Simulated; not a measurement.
One composition, many first guesses: [YH2]+. Multiplicity 1 throughout.

Calculation: CCSD(T)/def2-TZVP with def2 ECPs, restricted, no frozen orbitals as run.

|  | start | first stationary point | final structure | point group | ΔE (kcal/mol) |
|---|---|---|---|---|---|
| A | bent 120 | minimum | same bonds, bent, 107° | C2v | 0.0 |
| B | bent 150 | minimum | same bonds, bent, 107° | C2v | 0.0 |
| C | bent 90 | minimum | same bonds, bent, 107° | C2v | 0.0 |
| D | linear | saddle of order 2 (D∞h; linear; against the end: H–Y 2.00 against 1.90 Å; sorted bond angles differing by up to 73°) | same bonds, bent, 107° | C2v | 0.0 |

A symmetric start tends to keep its symmetry and may stop on a saddle point; such points were followed down their imaginary modes. ΔE is the electronic energy of the final structure above the lowest one found. Bonds are judged by distance (1.2 times the sum of covalent radii, 1.32 for bridging hydrogen, 1.5 where pieces are held stiffly; atoms across a flat four-ring of two O, N, S or halogen bridges, and doubly bridged s-block atoms, are not joined). A few starts can't show that the lowest structure is among them.
Frozen orbitals beyond the core potentials: 0.
